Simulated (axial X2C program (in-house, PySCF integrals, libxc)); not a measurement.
# Spin–orbit effects down a group: molecules with Li (ions), HF

Computed with an axial X2C code built on PySCF integrals, spin-free (one-electron X2C) or two-component (2c: spin–orbit coupling with atomic mean-field Coulomb and Gaunt terms, which also bring small scalar terms), in Dyall basis sets with cores contracted in-house; open shells are unrestricted.

Basis sets: At dyall-cv3z, Br dyall-cv3z, F dyall-av3z, I dyall-cv3z, Li dyall-cv3z.

```csv
molecule,spin-free state,Re (Å),ωe (cm⁻¹),De (eV),2c state,Re 2c (Å),ωe 2c (cm⁻¹),De 2c (eV)
LiF⁺,"M_S = 1/2, Λ = 1",2.025,299.7,0.15,Ω = 3/2,2.025,299.7,0.16
LiBr⁺,?,?,?,?,?,?,?,?
LiI⁺,"M_S = 1/2, Λ = 1",2.754,284.9,0.53,Ω = 3/2,2.757,284.6,0.54
LiAt⁺,"M_S = 1/2, Λ = 1",2.832,278.4,0.59,Ω = 3/2,2.856,272.6,0.64
```

(1) Estimate the 2c Re and ωe of LiBr⁺ as the mean of its neighbours in the table.

Fragments in 2c: F + Li+, Br + Li+, I + Li+, At + Li+. Each entry is the lowest single determinant of a limited PBE0 search at one distance. De goes to single-determinant-based atoms at the same level (for ions the charge split of lowest energy) and is withheld (n/a) where an atom does not fit its ground term or J level. Main or longest-lived isotopes. One determinant is a doubtful description, or other states lie close, for LiF⁺; these need not be ground states, and all values refer to the states named. Where the atoms have a lower orbital projection than the molecule, De at mean-field level may be about a tenth of an eV too small.

## Answers

(1) Re ≈ 2.391 Å, ωe ≈ 292.1 cm⁻¹. The HF runs give the row below, so the estimate misses by -0.160 Å and 0.0 cm⁻¹.

```csv
molecule,spin-free state,Re (Å),ωe (cm⁻¹),De (eV),2c state,Re 2c (Å),ωe 2c (cm⁻¹),De 2c (eV)
LiBr⁺,"M_S = 1/2, Λ = 1",2.550,292.0,0.43,Ω = 3/2,2.551,292.1,0.42
```

Timing: 8 timed runs behind this (inputs of 2 atoms) took 0.26 to 6.6 s of wall time each (median 1.2 s), on one thread of various AMD EPYC and Arm Neoverse processors. The hosts were shared with other jobs.
